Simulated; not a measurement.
Results of a calculation; reference values are marked as such.
Species: Ac+. Configuration: [Rn] 7s1 7p1 (not the ground configuration). Code: a radial shooting solver on a logarithmic mesh with Libxc functionals. Model: Dirac Kohn-Sham, LDA (Slater exchange, Perdew-Wang correlation), spin-unpolarised, spherical densities, point nucleus; open shells fill j = l - 1/2 first.

Unscreened Slater integrals over Kohn-Sham orbitals (hartree). Large and small components are both included. Empty in this configuration: 7p3/2.

integral            value
F0(7p1/2,7p1/2)   0.19343
F0(7p1/2,7s1/2)   0.20912
G1(7p1/2,7s1/2)   0.13533
F0(7p1/2,6p3/2)   0.23868
G2(7p1/2,6p3/2)  0.016998
F0(7p1/2,6p1/2)   0.24181
G0(7p1/2,6p1/2)  0.010822
F0(7p1/2,7p3/2)   0.18312
G2(7p1/2,7p3/2)  0.097253
F0(7s1/2,7s1/2)   0.23170
F0(7s1/2,6p3/2)   0.27930
G1(7s1/2,6p3/2)  0.034389
F0(7s1/2,6p1/2)   0.28393
G1(7s1/2,6p1/2)  0.022034
F0(7s1/2,7p3/2)   0.19526
G1(7s1/2,7p3/2)   0.10481
F0(6p3/2,6p3/2)   0.44545
F2(6p3/2,6p3/2)   0.24349
F0(6p3/2,6p1/2)   0.47036
G2(6p3/2,6p1/2)   0.24500
F0(6p3/2,7p3/2)   0.21813
F2(6p3/2,7p3/2)  0.056589
G0(6p3/2,7p3/2)  0.010282
G2(6p3/2,7p3/2)  0.014372
F0(6p1/2,6p1/2)   0.50202
F0(6p1/2,7p3/2)   0.22080
G2(6p1/2,7p3/2)  0.015157
F0(7p3/2,7p3/2)   0.17486
F2(7p3/2,7p3/2)  0.096915

Run time: the run behind this needed 0.19 s of wall time on one thread (processor not recorded).
